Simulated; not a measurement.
Db3+, 102 electrons, occupied as [Rn] 5f14 6d2.

Calculated with a radial shooting solver on a logarithmic mesh with Libxc functionals: Dirac Kohn-Sham, PBE, spin-unpolarised, spherical densities, finite nucleus; open shells fill j = l - 1/2 first; Fermi nuclear charge, rms radius 5.96 fm (estimated from 0.836 A^(1/3) + 0.57 fm).

Energy parts (hartree):
| part | energy |
|---|---|
| total | -39717.4919 |
| kinetic | 53120.3343 |
| electron-nucleus | -106597.8982 |
| Hartree | 14376.5291 |
| exchange-correlation | -616.4571 |

Orbitals (lengths in bohr, moments of r in powers of bohr; r(max) is where P^2 peaks):
| orbital | occ. | eigenvalue (hartree) | <r^2> | r(max) | <r^4> |
|---|---|---|---|---|---|
| 1s1/2 | 2 | -5920.383 | 0.0001759 | 0.006218 | 9.346e-08 |
| 2s1/2 | 2 | -1167.240 | 0.002528 | 0.03911 | 0.00001173 |
| 2p1/2 | 2 | -1133.413 | 0.001673 | 0.02654 | 6.344e-06 |
| 2p3/2 | 4 | -855.1660 | 0.002825 | 0.03734 | 0.00001576 |
| 3s1/2 | 2 | -307.3698 | 0.01652 | 0.1116 | 0.0004183 |
| 3p1/2 | 2 | -291.2533 | 0.01457 | 0.1021 | 0.0003433 |
| 3p3/2 | 4 | -224.9810 | 0.02056 | 0.1232 | 0.0006625 |
| 3d3/2 | 4 | -199.7129 | 0.01516 | 0.09369 | 0.0004048 |
| 3d5/2 | 6 | -187.5152 | 0.01671 | 0.09903 | 0.0004822 |
| 4s1/2 | 2 | -84.95764 | 0.07477 | 0.2470 | 0.007998 |
| 4p1/2 | 2 | -77.27698 | 0.07317 | 0.2417 | 0.007837 |
| 4p3/2 | 4 | -58.89812 | 0.09801 | 0.2809 | 0.01391 |
| 4d3/2 | 4 | -46.85788 | 0.09431 | 0.2671 | 0.01356 |
| 4d5/2 | 6 | -43.70086 | 0.1016 | 0.2777 | 0.01568 |
| 4f5/2 | 6 | -27.84457 | 0.08959 | 0.2295 | 0.01373 |
| 4f7/2 | 8 | -26.94304 | 0.09290 | 0.2340 | 0.01470 |
| 5s1/2 | 2 | -21.08187 | 0.2983 | 0.4977 | 0.1240 |
| 5p1/2 | 2 | -17.79499 | 0.3140 | 0.5051 | 0.1396 |
| 5p3/2 | 4 | -12.82938 | 0.4205 | 0.5815 | 0.2508 |
| 5d3/2 | 4 | -8.03109 | 0.4943 | 0.6089 | 0.3636 |
| 5d5/2 | 6 | -7.30750 | 0.5360 | 0.6319 | 0.4288 |
| 5f5/2 | 6 | -1.89260 | 0.9340 | 0.7157 | 1.643 |
| 5f7/2 | 8 | -1.76980 | 0.9913 | 0.7308 | 1.873 |
| 6s1/2 | 2 | -4.03111 | 1.382 | 1.025 | 2.726 |
| 6p1/2 | 2 | -2.98483 | 1.661 | 1.096 | 4.049 |
| 6p3/2 | 4 | -2.14287 | 2.423 | 1.307 | 8.690 |
| 6d3/2 | 2 | -1.02877 | 4.641 | 1.678 | 34.64 |
| 6d5/2 | 0 | -0.96879 | 5.147 | 1.770 | 42.39 |

The highest occupied level is 6d3/2 at -27.994 eV. The electron density at the nucleus is 1.878e+07 e/bohr^3. For comparison, the ionisation energy in NIST's Atomic Spectra Database is 33 eV (theoretical). In exact Kohn-Sham theory the highest level is minus the ionisation energy, but local and semilocal functionals leave it too shallow, through self-interaction and a potential that decays too fast; potentials with the right tail come closer. Summed over all electrons, <r^2> = 49.98 bohr^2, which gives a Langevin (diamagnetic) susceptibility term of -39.6 x 10^-6 cm^3/mol. The density falls to 0.001 e/bohr^3 at r = 3.56 bohr.

Beside tabulated values, note that spin-unpolarised runs miss the spin-polarisation part of the exchange energy of open shells.

Timing: the calculation behind this took 0.28 s on one thread (processor not recorded).
